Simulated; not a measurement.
Correlation energies from several functionals, in hartree. Species: At2+ [Hg] 6p3; No2+ [Rn] 5f14; B2+ [He] 2s1; Bk4+ [Rn] 5f7; Ac+ [Rn] 7s2. All-electron calculation, non-relativistic Kohn-Sham, exchange-only LDA, spin-polarised, spherical densities, point nucleus. Program: a radial shooting solver on a logarithmic mesh with Libxc functionals. Every spin shell is full or empty, so the densities are truly spherical. Functionals are evaluated on that one density, not self-consistently.

functional     At2+     No2+        B2+     Bk4+      Ac+
PW92        -8.7612  -10.910   -0.18891  -10.083  -9.2501
VWN5        -8.7969  -10.952   -0.18984  -10.123  -9.2863
PZ          -8.7677  -10.923   -0.18809  -10.087  -9.2617
Wigner      -4.4374  -5.4569   -0.11094  -4.9888  -4.7465
Chachiyo    -8.6668  -10.801   -0.18537  -9.9732  -9.1530
PBE         -5.1617  -6.5798  -0.055221  -6.0042  -5.4597
LYP         -4.5287  -5.6076  -0.066951  -5.1595  -4.7846
P86         -5.8001  -7.3559  -0.057407  -6.7287  -6.1468
PW91        -5.5393  -7.0359  -0.064943  -6.4353  -5.8568
AM05        -8.2675  -10.338   -0.16524  -9.5426  -8.7274
revTPSS     -5.1989  -6.6208  -0.056177  -6.0436  -5.5052
r2SCAN      -5.2106  -6.6476  -0.052909  -6.0657  -5.5306
B95         -6.4270  -8.2371  -0.067860  -7.5366  -6.8181
Tao-Mo      -5.0480  -6.4634  -0.038227  -5.8908  -5.3425

Run times: 5 timed runs behind this needed 0.11 to 0.49 s of wall time each (median 0.45 s), on one thread (processor not recorded).
